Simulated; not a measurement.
```yaml
crystal:
  periodic: [false, false, false]
  atoms:
    - {symbol: P, position_ang: [1.101359, -3.985746, -0.460355]}
    - {symbol: In, position_ang: [-1.239402, -3.224473, 0.558591]}
    - {symbol: P, position_ang: [-1.134550, -0.656517, 0.080512]}
    - {symbol: In, position_ang: [-3.411720, 0.532034, 0.565832]}
    - {symbol: P, position_ang: [-2.908241, 2.941082, -0.453777]}
    - {symbol: In, position_ang: [3.558567, -3.203283, 0.013480]}
    - {symbol: P, position_ang: [2.920908, -0.625687, -0.084696]}
    - {symbol: In, position_ang: [0.879846, 0.508739, 1.083727]}
    - {symbol: P, position_ang: [0.912874, 2.843722, -0.084411]}
    - {symbol: In, position_ang: [-1.003911, 4.681253, 0.015208]}
    - {symbol: H, position_ang: [1.145068, -5.398822, -0.300856]}
    - {symbol: H, position_ang: [0.963634, -3.989825, -1.875483]}
    - {symbol: H, position_ang: [-2.410329, -3.918760, -0.501785]}
    - {symbol: H, position_ang: [-1.064649, -3.436264, 2.260016]}
    - {symbol: H, position_ang: [-0.920797, -0.530183, -1.322369]}
    - {symbol: H, position_ang: [-4.600373, -0.136776, -0.491166]}
    - {symbol: H, position_ang: [-3.503385, 0.788461, 2.267635]}
    - {symbol: H, position_ang: [-2.984632, 2.824048, -1.868704]}
    - {symbol: H, position_ang: [-4.111036, 3.683234, -0.290563]}
    - {symbol: H, position_ang: [4.520269, -3.506924, -1.384255]}
    - {symbol: H, position_ang: [3.900824, -3.517340, 1.669437]}
    - {symbol: H, position_ang: [2.804418, -0.256257, -1.452681]}
    - {symbol: H, position_ang: [4.068151, 0.158649, 0.218274]}
    - {symbol: H, position_ang: [1.071133, 0.618849, 2.786295]}
    - {symbol: H, position_ang: [1.173867, 2.558343, -1.452581]}
    - {symbol: H, position_ang: [2.164858, 3.447482, 0.217524]}
    - {symbol: H, position_ang: [-1.102755, 5.135948, 1.670943]}
    - {symbol: H, position_ang: [-0.790027, 5.665011, -1.383793]}
basis:
  gaussian: {orbitals: def2-TZVP, initial_orbitals: start.molden}
hamiltonian: {xc: pbe0, dispersion: d4}
scf: {omitted_lower_state_checks: [starts]}
output: {orbitals: {seedname: orbitals}}
```

The file start.molden holds the orbitals of an earlier run on this structure, at another level or in another basis.

```sh
$ dft run in.yaml --threads 4 --pin off --events-out ev --progress --plain --max-ram 6963MiB
```

(1) Does this run fit into the memory that it is given?

Results:

(1) No. It has 543 basis functions, and the program plans for 8 GiB where 7 GiB are given.

The PBE0-D4/def2-TZVP single point behind this (28 atoms in its input) lasted 26 s of wall time on 4 threads of Arm Neoverse V1. The host was shared with other jobs. The program was a development build.
